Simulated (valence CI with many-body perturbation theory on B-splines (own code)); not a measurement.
**Ts84+: what the settings do**

Calculated by valence CI with perturbative core correlation (CI+MBPT): five valence electrons over a frozen Dirac-Fock core [Ar] 3d10, radial functions for each j: 6 s, 6 p, 5 d, 3 f, 1 g, with the one-electron correlation potential Σ1 (screened to all orders), the two-electron term Σ2, the three-electron term Σ3, Breit, model QED; selected single and double excitations, second order for the rest, scaled by the run's own slope (own B-spline code, finite nucleus).

The last digits are not significant, and no measured levels were compared; by estimate large intervals hold to a few tenths of a per cent, small ones and those within an open d or f shell to about a per cent. Among the levels kept, up to 490 cm⁻¹ of a level comes from second order outside the variational space, and about a tenth of that is noise between levels of different J, which matters for small intervals. The start configuration was taken from a lighter ion of the sequence.

The reference run has the lowest level (4s^2 4p1/2^2 4p3/2) J=3/2 and an ionisation energy of 7410.63 eV. Its largest variational space holds 10000 state functions.

Levels are named by their leading jj configuration (3d3/2^4 stands for four electrons in 3d with j = 3/2), which in mixed levels can hold well under half, so a name can repeat and another be missing. Letters in brackets count levels of one name in rising energy.

Changed runs:
A. screening of Σ1 on → off
B. correlating orbitals by l 3 3 3 2 1 → 4 4 3 0 0
C. size limit of the variational space 10000 → 1500; highest l in the core sums 6 → 5
D. start configuration 4s2 4p3 → 4s5 (bad on purpose)

Excitation energies of the reference run in cm⁻¹, and shifts in cm⁻¹:

```csv
Level,Reference,A,B,C
(4s^2 4p1/2^2 4d3/2) J=3/2,2577460,-120,+1158,-138
(4s^2 4p1/2^2 4d5/2) J=5/2,4397480,-11,+1494,-121
(4s^2 4p1/2^2 4f5/2) J=5/2,7114360,+117,+3546,-499
(4s^2 4p1/2^2 4f7/2) J=7/2,7707080,+176,+3602,-482
(4s^2 4p1/2 4p3/2^2) J=3/2,9926480,+358,-133,+67
(4s^2 4p1/2 4p3/2^2) J=5/2,9997640,+357,+355,+63
(4s^2 4p1/2 4p3/2^2) J=1/2,10106200,+357,+623,+67
(4s 4p1/2^2 4p3/2^2) J=5/2,11735000,+247,-153,+108
(4s 4p1/2^2 4p3/2^2) J=1/2,11968500,+247,+493,+102
(4s 4p1/2^2 4p3/2^2) J=3/2,11979300,+246,+441,+90
(4s^2 4p1/2 4p3/2 4d3/2) J=5/2 [a],12478500,+237,+812,-68
(4s^2 4p1/2 4p3/2 4d3/2) J=3/2 [a],12496300,+238,+687,-64
Ionisation energy (eV),7410.63,+0.05,-0.16,+0.015
```

Run D: It gave no result: a shell was given more electrons than it holds. The program said: "a valence shell holds more than 4l+2 electrons".

Time and hardware: 4 of the runs behind this needed 24 to 35 s of wall time each, on one thread of Arm Neoverse V1. The hosts were shared, so the times are rough.
